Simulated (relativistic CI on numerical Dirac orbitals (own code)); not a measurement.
# Energy levels of Og49+

Method of calculation: Dirac-Coulomb-Breit CI, KLI orbitals optimised for each configuration, QED by a radiative potential, unscaled Slater integrals (own radial code, finite nucleus).

CI space (outside the closed core [Kr] 4d10 4f14): 5s2 5p6 5d, 5s2 5p6 5f, 5s2 5p5 5d2, 5s2 5p6 5g, 5s2 5p6 6s, 5s2 5p5 5d 5f, 5s 5p6 5d2, 5s2 5p5 5d 5g, 5s2 5p6 6p, 5s 5p6 5d 5f, 5s2 5p5 5d 6s, 5s2 5p6 6d, 5p6 5d3, 5p5 5d4, 5p5 5d3 5f. Double excitations out of closed p, d and f shells are left out; levels of such configurations are missing from the list, as are those of other unlisted configurations, and high levels can miss mixing partners. These lack a partner that the ground configuration has and come out too high: 5s2 5p5 5d 5g, 5s2 5p5 5d 6s.

The lowest level is 5s2 5p6 5d 2D_3/2, with 100 % of that term; Hund's rules for 5s2 5p6 5d give 2D with J = 3/2, in agreement.

| No. | Configuration | Term | J | E (cm⁻¹) | % | Landé g | Lifetime (s) |
| --- | --- | --- | --- | --- | --- | --- | --- |
| 1 | 5s2 5p6 5d | 2D | 3/2 | 0 | 100 | 0.794 |  |
| 2 | 5s2 5p6 5d | 2D | 5/2 | 464309 | 100 | 1.195 | 9.35e-07 |
| 3 | 5s2 5p5 5d2 | 4D° | 3/2 | 1484326 | 35 | 0.953 | 1.16e-10 |
| 4 | 5s2 5p5 5d2 | 4D° | 1/2 | 1501576 | 78 | 0.176 | 2.14e-11 |
| 5 | 5s2 5p5 5d2 | 4F° | 5/2 | 1515690 | 32 | 1.007 | 3.47e-11 |
| 6 | 5s2 5p5 5d2 | 2G° | 7/2 | 1524298 | 35 | 1.022 | 1.38e-08 |
| 7 | 5s2 5p5 5d2 | 2P° | 3/2 | 1589874 | 35 | 1.321 | 1.11e-10 |
| 8 | 5s2 5p5 5d2 | 4D° | 5/2 | 1924650 | 47 | 1.284 | 6.50e-10 |
| 9 | 5s2 5p5 5d2 | 4G° | 9/2 | 1949865 | 69 | 1.170 | 7.38e-07 |
| 10 | 5s2 5p5 5d2 | 4F° | 7/2 | 1957394 | 42 | 1.248 | 3.77e-11 |
| 11 | 5s2 5p5 5d2 | 4D° | 3/2 | 1974122 | 46 | 1.100 | 2.23e-11 |
| 12 | 5s2 5p5 5d2 | 4P° | 5/2 | 1976106 | 36 | 1.198 | 3.85e-11 |
| 13 | 5s2 5p5 5d2 | 2H° | 11/2 | 1984754 | 74 | 1.132 | 2.41e-04 |
| 14 | 5s2 5p5 5d2 | 2G° | 7/2 | 1990071 | 45 | 1.069 | 1.02e-09 |
| 15 | 5s2 5p5 5d2 | 2S° | 1/2 | 2005485 | 36 | 1.622 | 4.08e-07 |
| 16 | 5s2 5p5 5d2 | 2G° | 7/2 | 2026489 | 33 | 1.130 | 1.09e-10 |
| 17 | 5s2 5p5 5d2 | 4D° | 5/2 | 2029283 | 46 | 1.243 | 1.24e-10 |
| 18 | 5s2 5p5 5d2 | 4S° | 3/2 | 2039781 | 38 | 1.464 | 8.29e-11 |
| 19 | 5s2 5p5 5d2 | 2G° | 9/2 | 2046936 | 65 | 1.095 | 1.31e-05 |
| 20 | 5s2 5p5 5d2 | 2F° | 5/2 | 2114338 | 68 | 0.878 | 7.92e-13 |
| 21 | 5s2 5p5 5d2 | 2D° | 3/2 | 2159732 | 47 | 0.868 | 3.27e-13 |
| 22 | 5s2 5p5 5d2 | 2P° | 1/2 | 2199750 | 76 | 0.639 | 2.94e-13 |
| 23 | 5s2 5p5 5d2 | 4G° | 11/2 | 2411394 | 74 | 1.221 | 5.23e-07 |
| 24 | 5s2 5p5 5d2 | 2F° | 7/2 | 2418406 | 36 | 1.204 | 1.71e-10 |
| 25 | 5s2 5p5 5d2 | 2D° | 5/2 | 2432970 | 54 | 1.210 | 1.00e-10 |
| 26 | 5s2 5p5 5d2 | 4F° | 9/2 | 2449093 | 51 | 1.206 | 4.53e-07 |
| 27 | 5s2 5p6 5f | 2F° | 5/2 | 2477230 | 79 | 0.877 | 1.87e-13 |
| 28 | 5s2 5p5 5d2 | 2P° | 1/2 | 2479914 | 59 | 1.106 | 4.83e-11 |
| 29 | 5s2 5p5 5d2 | 2F° | 7/2 | 2504335 | 39 | 1.205 | 1.92e-10 |
| 30 | 5s2 5p5 5d2 | 2P° | 3/2 | 2554358 | 56 | 1.286 | 4.42e-08 |

Energies count from the lowest computed level; ° marks odd parity; lifetimes are radiative, by E1, M1, E2, M2, E3 decay to levels of this space only.

The mean weight of the leading LS term, summed over parents, in these 30 levels is 54 %, and that of the leading jj configuration (from the same eigenvectors) 96 %, so jj coupling describes them better and the LS labels are nominal.

At this charge energies of transitions that change n are usually good to better than 1 %, and those within a shell (Δn = 0) to a few per cent.

LS names give the leading component of a level, which can be under half, so a name can repeat, a term be missing and a line seem to break the LS rules.

Cost: the run behind this needed 1.7 s on one thread of Intel Xeon 6975P-C (Granite Rapids). The host was shared, so the time is rough.
